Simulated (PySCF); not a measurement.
Someone meant to run PySCF with M062X/3-21G on C$_{5}$H$_{5}$In (SMILES [In+].c1cc[cH-]c1), singlet, geometry from GFN2-xTB (such geometries of metal compounds can be far from the true shape) (all electrons, no relativity).

Here is a job for PySCF.
```python
from pyscf import gto, scf, dft

mol = gto.M(
    atom='''
In    0.678884    0.066529   -0.696121
C    -0.461432   -1.123396    1.331011
C    -1.468465   -0.979072    0.362706
C    -1.744480    0.391061    0.224470
C    -0.908033    1.093527    1.107340
C    -0.115066    0.157541    1.791219
H    -0.107972   -2.058657    1.740288
H    -2.020906   -1.784503   -0.099078
H    -2.545217    0.818166   -0.361668
H    -0.956325    2.152550    1.315408
H     0.549975    0.374576    2.614488
''',
    basis='3-21g',
    charge=0,
    spin=0,
    verbose=5,
    unit='Bohr',
)

mf = dft.RKS(mol)
mf.xc = 'm062x'
mf.kernel()
```

It wrote (shortened):

```
PySCF version 2.14.0

[INPUT] verbose = 5
[INPUT] max_memory = 4000
[INPUT] num. atoms = 11
[INPUT] num. electrons = 84
[INPUT] charge = 0
[INPUT] spin (= nelec alpha-beta = 2S) = 0
[INPUT] symmetry False subgroup None
[INPUT] Mole.unit = Bohr
[INPUT] Symbol           X                Y                Z      unit          X                Y                Z       unit  Magmom
[...]
[INPUT] ---------------- BASIS SET ----------------
[INPUT] l, kappa, [nprim/nctr], expnt,             c_1 c_2 ...
[INPUT] C
[...]
                                25.9109           0.358794
                                5.53335           0.700713
[...]
                                0.770545          1.21584
[...]
                                0.770545          0.860619
[...]
[INPUT] H
[...]
                                0.824547          0.904691
[...]
[INPUT] In
[...]
                                1848.9136         0.367675
                                406.36833         0.690136
[...]
                                119.7744          0.083444
                                38.66927          0.969688
[...]
                                22.49642          0.059773
                                6.697117          1.082148
[...]
                                2.502158          0.463364
                                0.942025          0.821968
[...]
                                0.16597           1.189893
[...]
                                119.7744          0.609651
                                38.66927          0.397025
[...]
                                22.49642          0.529087
                                6.697117          0.662068
[...]
                                2.502158          0.503676
                                0.942025          0.558181
[...]
                                0.16597           0.990331
[...]
                                28.394632         0.488498
                                8.924805          0.585019
[...]
                                1.537148          0.569311
                                0.499492          0.384064

nuclear repulsion = 919.642581274849
number of shells = 48
number of NR pGTOs = 171
number of NR cGTOs = 86
basis = 3-21g
ecp = {}

******** <class 'pyscf.dft.rks.RKS'> ********
method = RKS
initial guess = minao
damping factor = 0
level_shift factor = 0
DIIS = <class 'pyscf.scf.diis.CDIIS'>
diis_start_cycle = 1
diis_space = 8
diis_damp = 0
SCF conv_tol = 1e-09
SCF conv_tol_grad = None
[...]
  3.45706164e-01  3.51574637e-01  3.51584997e-01  4.34107754e-01
  4.56400636e-01  4.56413393e-01  5.89291840e-01  5.89333842e-01
  6.23603054e-01  6.67964289e-01  6.67968448e-01  9.50200903e-01
  9.82560325e-01  9.82566257e-01  9.94565806e-01  1.02458932e+00
  1.02461396e+00  1.14136790e+00  1.14138761e+00  1.24304653e+00
  1.24307158e+00  1.29622575e+00  1.29625397e+00  1.60936093e+00
  2.24246687e+00  2.24247791e+00  2.76420560e+00  3.40273126e+00
  3.50971516e+00  3.50974012e+00  4.22047266e+00  4.22049371e+00
  6.61467331e+00  6.61469248e+00]
nelec by numeric integration = 83.9999836901463
E1 = -9942.71103771011  E2 = 3127.075470978126  Ecoul = 3318.703845399934  Exc = -191.6283744218082
cycle= 10 E= -5895.99298545714  delta_E= -5.39e-10  |g|= 3.41e-06  |ddm|= 0.00329
[...]
  mo_energy =
[-9.85181646e+02 -1.46041199e+02 -1.35986978e+02 -1.35986977e+02
 -1.35984364e+02 -2.83090234e+01 -2.41080558e+01 -2.41044940e+01
 -2.41044932e+01 -1.68884844e+01 -1.68882616e+01 -1.68882611e+01
 -1.68858280e+01 -1.68858272e+01 -1.07994003e+01 -1.07064739e+01
 -1.07064526e+01 -1.05588031e+01 -1.05587857e+01 -4.69247333e+00
 -3.37133838e+00 -3.24543551e+00 -3.24543433e+00 -1.96043070e+00
 -1.35674618e+00 -1.35671857e+00 -1.25981055e+00 -1.17372992e+00
 -1.12297315e+00 -1.12294528e+00 -9.72599919e-01 -9.72592131e-01
 -8.95184401e-01 -8.66419216e-01 -8.66412160e-01 -5.09682878e-01
 -5.09678014e-01 -4.24008407e-01 -4.23997575e-01 -4.10411283e-01
 -4.10394334e-01 -2.01997747e-01  4.64130882e-02  4.64209091e-02
  6.34908666e-02  2.06368170e-01  2.70264059e-01  2.70265555e-01
  3.06988849e-01  3.06994165e-01  3.33903107e-01  3.45690264e-01
  3.45706145e-01  3.51575473e-01  3.51585711e-01  4.34108379e-01
  4.56401155e-01  4.56413774e-01  5.89292527e-01  5.89334533e-01
  6.23603078e-01  6.67964806e-01  6.67968966e-01  9.50201173e-01
  9.82561101e-01  9.82567027e-01  9.94566542e-01  1.02459035e+00
  1.02461487e+00  1.14136887e+00  1.14138874e+00  1.24304722e+00
  1.24307239e+00  1.29622647e+00  1.29625469e+00  1.60936145e+00
  2.24246821e+00  2.24247925e+00  2.76420651e+00  3.40273282e+00
  3.50971635e+00  3.50974117e+00  4.22047381e+00  4.22049485e+00
  6.61467489e+00  6.61469409e+00]
nelec by numeric integration = 83.99998369011006
E1 = -9942.71095381444  E2 = 3127.0753870824856  Ecoul = 3318.7037580461233  Exc = -191.6283709636378
Extra cycle  E= -5895.99298545711  delta_E= 3.09e-11  |g|= 2.45e-06  |ddm|= 0.000251
converged SCF energy = -5895.99298545711
```

Q: Diagnose this run.

A: unit='Bohr' was typed over coordinates in ångström. The run ends without an error, but with the wrong result: -5895.99299 Eh against -5909.94002 Eh for the correct input (13.95 Eh). Signs: nuclear repulsion 919.64 Eh in place of 486.65 Eh. Mend: drop the unit.
```diff
     spin=0,
-    unit='Bohr',
 )
```
